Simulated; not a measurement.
Consider the hydrogen abstraction from a C–H bond: `CN(C)BF` + F• → `[CH2]N(C)BF`• + H–F.

Calculated with an electronic-structure code (gas phase, PBE0-D4/def2-TZVP geometries, no zero-point term in ΔE). CCSD(T)/CBS adds triple-zeta CCSD(T) − MP2 to the extrapolated MP2 energy (def2 sets, frozen cores). This one scheme is used for every species, atoms too. No spin–orbit coupling; open shells (•) take unrestricted orbitals. Spin–orbit coupling would lower the free atoms: a little for F. Each species was taken in one conformer, which may not be the lowest.

| species | CCSD(T)/CBS(def2) energy (Eh) |
| --- | --- |
| `CN(C)BF` | -259.69840 |
| F• | -99.66871 |
| `[CH2]N(C)BF`• | -259.03466 |
| H–F | -100.39570 |

Task: Work out ΔE.

Result: ΔE = (-259.03466) + (-100.39570) − (-259.69840) − (-99.66871) = -0.06325 Eh = -39.7 kcal/mol.

Largest T1 diagnostic among the species: 0.015.

Leaving LDA and LC-ωPBE aside and taking each functional with its dispersion term where it has one, the values, not all of them listed here, spread over 12.3 kcal/mol, from PBE-D4 to BHLYP-D4. LDA lies −9.6 kcal/mol from PBE without D4. From r2SCAN to r2SCAN0 (25 % exact exchange), in def2-TZVPP and without D4, ΔE moves by +4.4 kcal/mol.

Wall times of runs on species here (2 to 12 atoms): BHLYP-D4/def2-TZVPP single point (3 runs), 0.2 to 6.5 s each; PBE0-D4/def2-TZVP vibrational analysis (3 runs), 1.2 s to 2.6 min each. They ran on 2 to 4 threads of Intel Xeon 6975P-C (where recorded). Some hosts were shared, and the program was a development build.
